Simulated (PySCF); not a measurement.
## Calculated properties of `CCCCC(=O)NC` (N-methylvaleramide)

Species: N-methylvaleramide, C6H13NO.
SMILES with atom numbers: `[CH3:1][CH2:2][CH2:3][CH2:4][C:5](=[O:6])[NH:7][CH3:8]` (hydrogens: H9, H10, H11 on C1; H12, H13 on C2; H14, H15 on C3; H16, H17 on C4; H18 on N7; H19, H20, H21 on C8)

Structural features include: amide.

**PBE0-D3(BJ)/def2-SVP geometry optimisation, gas phase (PySCF)**

```yaml
Point_group: C1
Rotational_constants_A_B_C: 7.393, 0.730, 0.680 GHz
```

From B3LYP/def2-SVPD ground state and vertical TDDFT (core frozen in the response) (PySCF):

```yaml
Dipole_moment: 3.61 D
HOMO_energy: -7.07 eV
LUMO_energy: 0.17 eV
HOMO–LUMO_gap: 7.24 eV
Lowest_singlet_excitation: 5.75 eV (216 nm, f = 0.000)
Strongest_line_among_the_6_lowest_singlet_transitions: S4 at 6.96 eV (178 nm, f = 0.116)
Static_isotropic_polarisability: 88.1 au
Electronic_spatial_extent_⟨r²⟩_about_the_centre_of_nuclear_charge: 1714 bohr²
```

Monoisotopic mass from the formula: 115.0997 u.

The dipole matches unit charges of opposite sign 0.75 Å apart (1 e·Å = 4.8032 D). The largest Löwdin shares of the HOMO are 0.68 on O6, 0.10 on C5, 0.09 on C4 and 0.06 on N7. The 6 singlets span 5.75 to 7.20 eV, and their oscillator strengths add up to 0.15. No computed singlet falls in the visible range (750 to 380 nm, 1.65 to 3.26 eV); S1 lies 2.49 eV above its blue end. A dipole of 3.61 D is allowed in C1, and pure rotational transitions are dipole-allowed. The polarisability is 13.06 Å³ as a volume (1 au = 0.148185 Å³), or 1.38 au for each of the 64 electrons.

For the geometry optimisation (PBE0-D3(BJ)/def2-SVP), rough CPU time on one thread of a shared machine: about 1.9 min.

Conformer computed: `[CH3:1][CH2:2][CH2:3][CH2:4][C:5](=[O:6])[NH:7][CH3:8]`: C1–C2–C3–C4 180°, C2–C3–C4–C5 -174°, C3–C4–C5–O6 14°, C4–C5–N7–C8 -178°.

One conformer stands for the species.

Wall time of the runs with 21 atoms in the input: TDDFT B3LYP/def2-SVPD, 86 s; PBE0-D3(BJ)/def2-SVP geometry optimisation, 1.9 min. They ran on one thread (processor not recorded). This isn't a like-for-like benchmark.
